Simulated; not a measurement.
All-electron atom: the bismuth ion Bi2+ in [Xe] 4f14 5d8 6s2 6p3 (not the ground configuration). Method: scalar-relativistic Kohn-Sham, Wu-Cohen GGA, spin-unpolarised, spherical densities, point nucleus; computed with a radial shooting solver on a logarithmic mesh with Libxc functionals.

Local quantities along the radius. ELF = 1/(1 + alpha^2) is the electron localisation function; alpha = (tau - tau_W)/tau_unif compares the Pauli kinetic energy density with that of the uniform gas. tau is taken from the large components.

r (bohr)     ELF    alpha
0.0008201  1.000  0.02100
0.001103   0.999  0.02283
0.001494   0.999  0.02573
0.002009   0.999  0.03014
0.002723   0.999  0.03747
0.003661   0.998  0.04961
0.004961   0.995  0.07240
0.00667    0.987   0.1167
0.00904    0.955   0.2177
0.01215    0.831   0.4507
0.01647    0.523   0.9557
0.02215    0.335    1.409
0.03001    0.465    1.073
0.04035    0.702   0.6516
0.05469    0.708   0.6427
0.07353    0.432    1.146
0.09965    0.409    1.203
0.134      0.689   0.6723
0.1816     0.573   0.8631
0.2441     0.294    1.550
0.3309     0.655   0.7253
0.4484     0.652   0.7298
0.6029     0.337    1.401
0.817      0.536   0.9312
1.098      0.593   0.8279
1.489      0.353    1.353
2.002      0.458    1.087
2.713      0.604   0.8105
3.647      0.329    1.429
4.943      0.033    5.384
6.645      0.001    42.89

On this mesh the ELF has minima near r = 0.022, 0.086, 0.24, 0.60, 1.5 bohr, which separate the shells, and maxima near 0.047 (0.74), 0.16 (0.70), 0.39 (0.72), 0.94 (0.63), 2.7 (0.60).

Cost: the calculation behind this took 0.23 s of wall time on one thread (processor not recorded).
